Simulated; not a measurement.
Species: U III. Configuration: [Rn] 5f3.5 7s0.5 (fractional occupations, a model configuration). Method: Dirac Kohn-Sham, PBE, spin-unpolarised, spherical densities, point nucleus; open shells fill j = l - 1/2 first; computed with a radial shooting solver on a logarithmic mesh with Libxc functionals.

Unscreened Slater integrals over Kohn-Sham orbitals (hartree). Large and small components are both included. Empty in this configuration: 5f7/2.

integral,value
"F0(7s1/2,7s1/2)",0.25246
"F0(7s1/2,5f5/2)",0.31287
"G3(7s1/2,5f5/2)",0.026553
"F0(7s1/2,6p3/2)",0.30319
"G1(7s1/2,6p3/2)",0.038912
"F0(7s1/2,6p1/2)",0.30877
"G1(7s1/2,6p1/2)",0.024047
"F0(7s1/2,5f7/2)",0.31171
"G3(7s1/2,5f7/2)",0.028277
"F0(5f5/2,5f5/2)",0.62202
"F2(5f5/2,5f5/2)",0.30170
"F4(5f5/2,5f5/2)",0.19399
"F0(5f5/2,6p3/2)",0.52359
"F2(5f5/2,6p3/2)",0.23877
"G2(5f5/2,6p3/2)",0.17085
"G4(5f5/2,6p3/2)",0.12365
"F0(5f5/2,6p1/2)",0.57059
"G2(5f5/2,6p1/2)",0.21591
"F0(5f5/2,5f7/2)",0.61282
"F2(5f5/2,5f7/2)",0.29664
"F4(5f5/2,5f7/2)",0.19054
"G2(5f5/2,5f7/2)",0.29635
"G4(5f5/2,5f7/2)",0.19039
"G6(5f5/2,5f7/2)",0.13860
"F0(6p3/2,6p3/2)",0.47668
"F2(6p3/2,6p3/2)",0.26099
"F0(6p3/2,6p1/2)",0.50551
"G2(6p3/2,6p1/2)",0.26142
"F0(6p3/2,5f7/2)",0.51852
"F2(6p3/2,5f7/2)",0.23922
"G2(6p3/2,5f7/2)",0.17518
"G4(6p3/2,5f7/2)",0.12613
"F0(6p1/2,6p1/2)",0.54295
"F0(6p1/2,5f7/2)",0.56401
"G4(6p1/2,5f7/2)",0.15475
"F0(5f7/2,5f7/2)",0.60398
"F2(5f7/2,5f7/2)",0.29200
"F4(5f7/2,5f7/2)",0.18741
"F6(5f7/2,5f7/2)",0.13638

Cost: the calculation behind this took 0.31 s (wall time) on one thread (processor not recorded).
